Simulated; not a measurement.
Results of a calculation; reference values are marked as such.
Ionisation ladder of seaborgium, from Sg to Sg14+. Each ion is in the ground configuration listed by NIST, and IE = E(next ion) - E(this ion). Level of theory: scalar-relativistic Kohn-Sham, r2SCAN, spin-polarised, spherical densities, finite nucleus; open shells are filled with parallel spins first (spin-orbit coupling, left out, can overturn this in heavy ions); meta-GGA in the generalised Kohn-Sham scheme; Fermi nuclear charge, rms radius 5.97 fm (estimated from 0.836 A^(1/3) + 0.57 fm) (a radial shooting solver on a logarithmic mesh with Libxc functionals).

species      configuration  E (hartree)  IE, Delta-SCF (eV)  -e(HOMO) (eV)     HOMO  <r> HOMO (bohr)  IE, NIST (eV)       kind  error (eV)
Sg       [Rn] 5f14 6d4 7s2  -40459.5381               8.654          4.674    6d up             2.29            7.8  semi-emp.      +0.854
Sg+      [Rn] 5f14 6d3 7s2  -40459.2201              16.182         12.862    6d up             2.12           17.1  semi-emp.      -0.918
Sg2+     [Rn] 5f14 6d3 7s1  -40458.6254              26.698         21.428    6d up             2.04           25.8  semi-emp.      +0.898
Sg3+         [Rn] 5f14 6d3  -40457.6443              35.433         30.132    6d up             1.96           35.5  semi-emp.      -0.067
Sg4+         [Rn] 5f14 6d2  -40456.3421              46.464         40.873    6d up             1.87           47.2  semi-emp.      -0.736
Sg5+         [Rn] 5f14 6d1  -40454.6346              57.937         52.177    6d up             1.79           59.3  semi-emp.      -1.363
Sg6+             [Rn] 5f14  -40452.5055              110.26         99.594       5f            0.848            109     theory        +1.3
Sg7+             [Rn] 5f13  -40448.4537              132.09         120.99  5f down            0.832            122     theory       +10.1
Sg8+             [Rn] 5f12  -40443.5996              154.74         143.26  5f down            0.816            152     theory        +2.7
Sg9+             [Rn] 5f11  -40437.9129              178.17         164.43  6p down             1.23            170     theory        +8.2
Sg10+            [Rn] 5f10  -40431.3654              202.30         184.25  6p down             1.21            200     theory        +2.3
Sg11+             [Rn] 5f9  -40423.9312              227.09         204.60  6p down             1.19            224     theory        +3.1
Sg12+             [Rn] 5f8  -40415.5857              252.51         225.46  6p down             1.17            251     theory        +1.5
Sg13+             [Rn] 5f7  -40406.3062              287.90         246.79  6p down             1.15            285     theory        +2.9
Sg14+             [Rn] 5f6  -40395.7260              315.20         269.24  6p down             1.13            306     theory        +9.2

Reference values: NIST Atomic Spectra Database (exp. = measured, semi-emp. = semi-empirical, theory = theoretical value adopted there). The ionisation energy per charge of the ion left behind rises most, in proportion, at Sg6+ ([Rn] 5f14), from 9.656 to 15.751 eV. Against the entries that are not theoretical the mean signed error is +0.8 % and the largest +10.9 %. Open shells are spherical and high-spin; term and fine-structure splittings are not resolved. Spin-orbit splitting is averaged out at the scalar-relativistic level.

Time and hardware: 16 timed runs behind this needed 0.27 to 0.37 s of wall time each (median 0.32 s), on one thread (processor not recorded).
